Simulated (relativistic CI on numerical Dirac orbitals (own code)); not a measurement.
## Level scheme of Rn III

Computed by Dirac-Coulomb-Breit CI, separate exchange-only KLI orbitals for each configuration, model QED (radiative potential, 1s self-energy scaled to tabulated hydrogen-like ionisation energies), valence Slater integrals scaled by 0.85, P86 correlation energy added to each configuration (own radial code, finite nucleus).

Configurations in the expansion (outside the closed core [Xe] 4f14 5d10): 6s2 6p4, 6s2 6p3 6d, 6s 6p5, 6s2 6p3 6f, 6s2 6p3 7s, 6p6, 6s2 6p3 7p, 6s 6p4 6d, 6s2 6p3 5f, 6s2 6p3 8s, 6s2 6p3 7d, 6s2 6p3 8p, 6s2 6p3 9s, 6s2 6p3 5g, 6s2 6p3 8d, 6s 6p4 6f, 6s2 6p3 9p, 6s2 6p3 7f, 6s2 6p2 5f 6d, 6s2 6p2 6d 6f, 6s 6p4 7s, 6p5 7s, 6s 6p3 6d2, 6p5 6d, 6s2 6p2 6d2, 6s2 6p 6d3, 6s2 6p 6d2 6f, 6s2 6p 6d2 7s, 6s2 6p 6d2 7p, 6s 6p2 6d3, 6s2 6p2 5f2, 6s2 6p 5f2 6d, 6s2 6p 5f2 6f, 6s2 6p 5f2 7s, 6s2 6p 5f2 7p, 6s 6p2 5f2 6d, 6s2 6p2 7s2, 6s2 6p 6d 7s2, 6s2 6p 6f 7s2, 6s2 6p 7s2 7p, 6s 6p2 6d 7s2. Double excitations out of closed p, d and f shells are left out; levels of such configurations are missing from the list, as are those of other unlisted configurations, and high levels can miss mixing partners. These lack a partner that the ground configuration has and come out too high: 6s2 6p3 5f, 6s2 6p3 8s, 6s2 6p3 7d, 6s2 6p3 8p, 6s2 6p3 9s.

The lowest level is 6s2 6p4 3P_2, with 75 % of that term; Hund's rules for 6s2 6p4 give 3P with J = 2, in agreement.

| No. | Configuration | Term | J | E (cm⁻¹) | % | Next component (%) | Landé g |
| --- | --- | --- | --- | --- | --- | --- | --- |
| 1 | 6s2 6p4 | 3P | 2 | 0.0 | 75 | 23 1D | 1.381 |
| 2 | 6s2 6p4 | 1S | 0 | 10518.0 | 49 | 48 3P |  |
| 3 | 6s2 6p4 | 3P | 1 | 31791.8 | 97 | 1 6s 6p4 6d 3P | 1.502 |
| 4 | 6s2 6p4 | 1D | 2 | 37893.2 | 74 | 23 3P | 1.120 |
| 5 | 6s2 6p4 | 3P | 0 | 75926.5 | 49 | 48 1S |  |
| 6 | 6s2 6p3 6d | 3D° | 2 | 105997.5 | 30 | 27 3F° | 1.088 |
| 7 | 6s2 6p3 6d | 5D° | 1 | 107326.2 | 32 | 19 3D° | 1.187 |
| 8 | 6s2 6p3 6d | 5D° | 3 | 107669.0 | 37 | 24 3F° | 1.269 |
| 9 | 6s2 6p3 7s | 5S° | 2 | 107808.0 | 37 | 33 3P° | 1.590 |
| 10 | 6s2 6p3 6d | 5D° | 0 | 108378.7 | 47 | 41 3P° |  |
| 11 | 6s2 6p3 6d | 5D° | 4 | 109443.0 | 46 | 36 3F° | 1.328 |
| 12 | 6s2 6p3 6d | 3P° | 2 | 109858.4 | 27 | 25 3D° | 1.369 |
| 13 | 6s2 6p3 7s | 3S° | 1 | 109927.3 | 25 | 17 1P° | 1.354 |
| 14 | 6s2 6p3 6d | 3D° | 3 | 120400.8 | 29 | 22 3G° | 1.111 |
| 15 | 6s2 6p3 6d | 3D° | 1 | 122289.4 | 43 | 18 3P° | 1.001 |
| 16 | 6s 6p5 | 3P° | 2 | 129423.8 | 42 | 25 6s2 6p3 6d 5D° | 1.462 |
| 17 | 6s2 6p3 7p | 5P | 1 | 132900.5 | 29 | 28 3P | 1.570 |
| 18 | 6s2 6p3 6d | 5D° | 1 | 133174.3 | 27 | 26 3D° | 1.096 |
| 19 | 6s2 6p3 7p | 5P | 2 | 133581.0 | 28 | 27 3P | 1.360 |
| 20 | 6s2 6p3 6d | 1S° | 0 | 135981.5 | 44 | 35 5D° |  |
| 21 | 6s2 6p3 6d | 3F° | 2 | 137132.6 | 46 | 31 3D° | 0.999 |
| 22 | 6s2 6p3 6d | 3F° | 3 | 137279.0 | 40 | 35 5D° | 1.285 |
| 23 | 6s2 6p3 7s | 5S° | 2 | 138616.1 | 42 | 34 3D° | 1.514 |
| 24 | 6s2 6p3 6d | 5D° | 4 | 138988.3 | 40 | 33 3G° | 1.243 |
| 25 | 6s2 6p3 6d | 3D° | 1 | 139575.8 | 35 | 16 3P° | 1.037 |
| 26 | 6s2 6p3 6d | 3D° | 3 | 139884.6 | 51 | 30 3G° | 1.120 |
| 27 | 6s2 6p3 7p | 5P | 3 | 139943.4 | 44 | 38 3D | 1.427 |
| 28 | 6s2 6p3 7p | 3P | 1 | 140227.3 | 39 | 19 3S | 1.574 |
| 29 | 6s2 6p3 6d | 3D° | 1 | 141009.8 | 36 | 19 6s2 6p3 7s 3D° | 0.997 |
| 30 | 6s2 6p3 7p | 3P | 2 | 142457.1 | 44 | 19 1D | 1.339 |
| 31 | 6s2 6p3 6d | 1P° | 1 | 142557.9 | 22 | 22 3P° | 1.228 |
| 32 | 6s2 6p3 6d | 3P° | 0 | 142901.8 | 47 | 27 1S° |  |
| 33 | 6s2 6p3 6d | 3F° | 4 | 143739.8 | 89 | 8 3G° | 1.233 |
| 34 | 6s2 6p3 7s | 1D° | 2 | 145145.7 | 32 | 18 6s2 6p3 6d 1D° | 1.039 |
| 35 | 6s2 6p3 7p | 3P | 0 | 145395.8 | 77 | 21 1S |  |
| 36 | 6s2 6p3 7s | 3D° | 3 | 146098.8 | 87 | 10 6s2 6p3 6d 3D° | 1.326 |
| 37 | 6s2 6p3 6d | 3G° | 5 | 146432.9 | 98 | 1 6s2 6p2 5f 6d 3G° | 1.200 |
| 38 | 6s2 6p3 6d | 1G° | 4 | 146541.1 | 60 | 32 3G° | 1.030 |
| 39 | 6s2 6p3 6d | 3D° | 3 | 150076.3 | 50 | 16 3F° | 1.209 |
| 40 | 6s2 6p3 7s | 1D° | 2 | 153261.5 | 27 | 22 6s2 6p3 6d 3F° | 1.013 |
| 41 | 6s2 6p3 6d | 3D° | 2 | 153432.0 | 51 | 20 1D° | 1.177 |
| 42 | 6s2 6p3 6d | 3S° | 1 | 153514.4 | 39 | 16 6s2 6p3 7s 3P° | 1.534 |
| 43 | 6s2 6p3 5f | 3F | 3 | 153524.2 | 31 | 31 3G | 0.996 |
| 44 | 6s2 6p3 5f | 5F | 4 | 154210.7 | 40 | 25 3F | 1.211 |
| 45 | 6s2 6p3 7s | 3P° | 0 | 155127.5 | 89 | 7 6s2 6p3 6d 3P° |  |
| 46 | 6s2 6p3 5f | 5F | 5 | 155823.6 | 47 | 35 3G | 1.266 |
| 47 | 6s2 6p3 5f | 5F | 2 | 156326.6 | 45 | 21 3D | 0.977 |
| 48 | 6s2 6p3 7s | 3P° | 1 | 156350.5 | 45 | 21 1P° | 1.416 |
| 49 | 6s2 6p3 6d | 1D° | 2 | 156666.1 | 26 | 23 3D° | 1.193 |
| 50 | 6s2 6p3 5f | 3F | 3 | 156727.9 | 30 | 29 3D | 1.189 |
| 51 | 6s2 6p3 6d | 1F° | 3 | 157216.8 | 45 | 28 3D° | 1.132 |
| 52 | 6s2 6p3 5f | 5F | 1 | 157383.1 | 50 | 37 3D | 0.320 |
| 53 | 6s2 6p3 6d | 3F° | 2 | 158743.9 | 41 | 20 3D° | 0.996 |
| 54 | 6s2 6p3 6d | 3F° | 3 | 161246.3 | 41 | 34 1F° | 1.044 |
| 55 | 6s2 6p3 5f | 3F | 4 | 161455.4 | 40 | 24 1G | 1.078 |
| 56 | 6s2 6p3 6d | 3D° | 1 | 162407.8 | 39 | 23 1P° | 0.884 |
| 57 | 6s2 6p3 5f | 3F | 2 | 162495.7 | 47 | 20 1D | 0.916 |
| 58 | 6s2 6p3 7p | 5P | 1 | 163454.1 | 34 | 23 3D | 1.533 |
| 59 | 6s2 6p3 7p | 3F | 2 | 165505.2 | 35 | 22 5P | 1.195 |
| 60 | 6s 6p5 | 3P° | 1 | 166722.4 | 28 | 14 6s2 6p3 6d 1P° | 1.240 |
| 61 | 6s 6p5 | 3P° | 0 | 167179.2 | 40 | 30 6s2 6p3 6d 3P° |  |
| 62 | 6s2 6p3 6d | 3P° | 2 | 168526.0 | 34 | 19 6s 6p5 3P° | 1.355 |
| 63 | 6s2 6p3 8s | 5S° | 2 | 169591.9 | 40 | 34 3P° | 1.619 |
| 64 | 6s2 6p3 7p | 3P | 2 | 170380.8 | 39 | 22 3D | 1.386 |
| 65 | 6s2 6p3 7p | 5P | 3 | 170592.9 | 42 | 40 3F | 1.334 |
| 66 | 6s2 6p3 7p | 3P | 0 | 170823.8 | 91 | 6 1S |  |
| 67 | 6s2 6p3 8s | 3S° | 1 | 170835.3 | 36 | 22 1P° | 1.375 |
| 68 | 6s2 6p3 7p | 1F | 3 | 172053.3 | 37 | 33 3D | 1.142 |
| 69 | 6s2 6p3 7d | 3D° | 2 | 172185.2 | 32 | 23 3F° | 1.110 |
| 70 | 6s2 6p3 7d | 5D° | 3 | 172524.6 | 34 | 22 3D° | 1.241 |

Energies count from the lowest computed level; ° marks odd parity.

The mean weight of the leading LS term, summed over parents, in these 70 levels is 45 %, and that of the leading jj configuration (from the same eigenvectors) 76 %, so jj coupling describes them better and the LS labels are nominal.

For a near-neutral ion this model can misplace configurations by up to about 10,000 cm⁻¹ (more where the count of f electrons changes) and terms by 10 to 25 % of their spread. Rates follow the energies as ν³ (E1, M1) or ν⁵ (E2), so they and the lifetimes can be off by large factors. The fine structure of a lone outer electron comes out too small, for d and f at times inverted, and misplaced configurations move strength between like terms.

LS names give the leading component of a level, which can be under half, so a name can repeat, a term be missing and a line seem to break the LS rules.

Run time: the run behind this needed 23 s on one thread of Arm Neoverse V2. The host was shared with other jobs, which can slow a run.
